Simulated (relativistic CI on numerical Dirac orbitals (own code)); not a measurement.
Electric-dipole transitions in Lv LXI

Computed by Dirac-Coulomb-Breit CI, orbitals from a KLI potential per configuration, model QED, unscaled Slater integrals (own radial code, finite nucleus).

Configuration list (outside the closed core [Ar] 3d10): 4s²4p⁶4d¹⁰4f¹⁰, 4s²4p⁶4d⁹4f¹¹, 4s²4p⁶4d⁸4f¹², 4s²4p⁶4d¹⁰4f⁹5s, 4s²4p⁶4d¹⁰4f⁸5s², 4s²4p⁵4d¹⁰4f¹¹, 4s²4p⁶4d¹⁰4f⁹5p, 4s²4p⁶4d¹⁰4f⁸5s5p, 4s²4p⁶4d⁹4f¹⁰5s, 4s²4p⁴4d¹⁰4f¹², 4s4p⁶4d¹⁰4f¹¹, 4s²4p⁵4d⁹4f¹², 4p⁶4d¹⁰4f¹², 4s4p⁶4d⁹4f¹², 4p⁶4d¹⁰4f¹¹5s, 4p⁶4d¹⁰4f¹¹5p, 4p⁶4d¹⁰4f¹⁰5s². Levels of other configurations are missing.

| λ vac (nm) | Lower | Upper | A (s⁻¹) | E lower (eV) | E upper (eV) |
| --- | --- | --- | --- | --- | --- |
| 2.1511 | 4s²4p⁶4d¹⁰4f¹⁰ ⁵I8 [1] | 4s²4p⁶4d⁹4f¹¹ ⁵H°7 [146] | 9.67e+12 | 0.000 | 576.376 |
| 2.1676 | 4s²4p⁶4d¹⁰4f¹⁰ ³F4 [5] | 4s²4p⁶4d⁹4f¹¹ ³D°3 [163] | 2.51e+12 | 17.666 | 589.641 |
| 2.1686 | 4s²4p⁶4d¹⁰4f¹⁰ ³G5 [2] | 4s²4p⁶4d⁹4f¹¹ ³F°4 [150] | 3.37e+12 | 8.824 | 580.560 |
| 2.1688 | 4s²4p⁶4d¹⁰4f¹⁰ ⁵I7 [9] | 4s²4p⁶4d⁹4f¹¹ ⁵H°6 [259] | 4.02e+12 | 46.119 | 617.780 |
| 2.1699 | 4s²4p⁶4d¹⁰4f¹⁰ ³H6 [4] | 4s²4p⁶4d⁹4f¹¹ ³G°5 [159] | 7.97e+12 | 15.615 | 587.005 |
| 2.1706 | 4s²4p⁶4d¹⁰4f¹⁰ ⁵I8 [10] | 4s²4p⁶4d⁹4f¹¹ ³I°7 [272] | 6.14e+12 | 50.396 | 621.600 |
| 2.1750 | 4s²4p⁶4d¹⁰4f¹⁰ ³H6 [13] | 4s²4p⁶4d⁹4f¹¹ ³G°5 [287] | 7.41e+12 | 55.668 | 625.722 |
| 2.1862 | 4s²4p⁶4d¹⁰4f¹⁰ ³L9 [14] | 4s²4p⁶4d⁹4f¹¹ ³K°8 [279] | 5.68e+12 | 56.045 | 623.165 |
| 2.1868 | 4s²4p⁶4d¹⁰4f¹⁰ ⁵G5 [19] | 4s²4p⁶4d⁹4f¹¹ ⁵D°4 [291] | 4.98e+12 | 60.021 | 626.977 |
| 2.1917 | 4s²4p⁶4d¹⁰4f¹⁰ ³H6 [25] | 4s²4p⁶4d⁹4f¹¹ ³H°5 [306] | 4.55e+12 | 66.235 | 631.941 |
| 2.1925 | 4s²4p⁶4d¹⁰4f¹⁰ ³F4 [5] | 4s²4p⁶4d⁹4f¹¹ ³D°3 [151] | 4.09e+12 | 17.666 | 583.167 |
| 2.2040 | 4s²4p⁶4d¹⁰4f¹⁰ ³G5 [2] | 4s²4p⁶4d⁹4f¹¹ ³F°4 [141] | 4.26e+12 | 8.824 | 571.378 |
| 2.2042 | 4s²4p⁶4d¹⁰4f¹⁰ ³I7 [18] | 4s²4p⁶4d⁹4f¹¹ ³H°6 [274] | 2.97e+12 | 59.757 | 622.259 |
| 2.2048 | 4s²4p⁶4d¹⁰4f¹⁰ ³M10 [20] | 4s²4p⁶4d⁹4f¹¹ ³L°9 [277] | 4.82e+12 | 60.432 | 622.781 |
| 2.2060 | 4s²4p⁶4d¹⁰4f¹⁰ ³F4 [6] | 4s²4p⁶4d⁹4f¹¹ ³F°4 [150] | 3.26e+12 | 18.541 | 580.560 |
| 2.2061 | 4s²4p⁶4d¹⁰4f¹⁰ ³G5 [2] | 4s²4p⁶4d⁹4f¹¹ ³G°5 [140] | 1.72e+12 | 8.824 | 570.830 |
| 2.2126 | 4s²4p⁶4d¹⁰4f¹⁰ ³G5 [2] | 4s²4p⁶4d⁹4f¹¹ ³G°5 [138] | 2.44e+12 | 8.824 | 569.183 |
| 2.2213 | 4s²4p⁶4d¹⁰4f¹⁰ ³D2 [3] | 4s²4p⁶4d⁹4f¹¹ ³P°1 [136] | 5.70e+12 | 10.021 | 568.175 |
| 2.2286 | 4s²4p⁶4d¹⁰4f¹⁰ ³H6 [4] | 4s²4p⁶4d⁹4f¹¹ ³H°6 [142] | 4.86e+12 | 15.615 | 571.947 |
| 2.2414 | 4s²4p⁶4d¹⁰4f¹⁰ ³F4 [5] | 4s²4p⁶4d⁹4f¹¹ ³G°5 [140] | 1.66e+12 | 17.666 | 570.830 |
| 2.2448 | 4s²4p⁶4d¹⁰4f¹⁰ ⁵I8 [1] | 4s²4p⁶4d⁹4f¹¹ ⁵I°8 [123] | 4.96e+12 | 0.000 | 552.313 |
| 2.2506 | 4s²4p⁶4d¹⁰4f¹⁰ ¹D2 [7] | 4s²4p⁶4d⁹4f¹¹ ¹D°2 [148] | 3.99e+12 | 26.262 | 577.145 |
| 2.2670 | 4s²4p⁶4d¹⁰4f¹⁰ ³F4 [5] | 4s²4p⁶4d⁹4f¹¹ ³F°4 [134] | 2.09e+12 | 17.666 | 564.582 |
| 2.2673 | 4s²4p⁶4d¹⁰4f¹⁰ ³M10 [20] | 4s²4p⁶4d⁹4f¹¹ ³M°10 [215] | 2.93e+12 | 60.432 | 607.257 |
| 2.2692 | 4s²4p⁶4d¹⁰4f¹⁰ ³K8 [29] | 4s²4p⁶4d⁹4f¹¹ ¹L°8 [249] | 3.06e+12 | 68.279 | 614.659 |
| 2.2731 | 4s²4p⁶4d¹⁰4f¹⁰ ⁵I7 [9] | 4s²4p⁶4d⁹4f¹¹ ³I°7 [167] | 1.44e+12 | 46.119 | 591.563 |
| 2.2757 | 4s²4p⁶4d¹⁰4f¹⁰ ³D2 [3] | 4s²4p⁶4d⁹4f¹¹ ³D°3 [124] | 2.99e+12 | 10.021 | 554.840 |
| 2.2924 | 4s²4p⁶4d¹⁰4f¹⁰ ⁵I8 [10] | 4s²4p⁶4d⁹4f¹¹ ³K°8 [166] | 1.48e+12 | 50.396 | 591.252 |
| 2.3258 | 4s²4p⁶4d¹⁰4f¹⁰ ³G5 [2] | 4s²4p⁶4d⁹4f¹¹ ³H°6 [115] | 1.11e+12 | 8.824 | 541.915 |
| 2.3351 | 4s²4p⁶4d¹⁰4f¹⁰ ⁵I8 [1] | 4s²4p⁶4d⁹4f¹¹ ⁵K°9 [109] | 5.77e+11 | 0.000 | 530.959 |

Terms are leading LS components. Brackets give the number of a level in order of energy, since labels repeat. The list gives strong lines, with weight on those to low levels, without lines whose two gauges differ by over a factor of 2.5, among the lowest 400 of 9932 levels, so that lines to higher ones, which can be the strongest, are missing. Levels whose partners in the same complex of configurations lie outside the list can be far off, and so can their lines. Rates are taken at the computed energies, electric ones in the length gauge.

At this charge energies of transitions that change n are usually good to better than 1 %, and those within a shell (Δn = 0) to a few per cent.

LS names give the leading component of a level, which can be under half, so a name can repeat, a term be missing and a line seem to break the LS rules.

The run behind this took 55 s of wall time on one thread (processor not recorded).
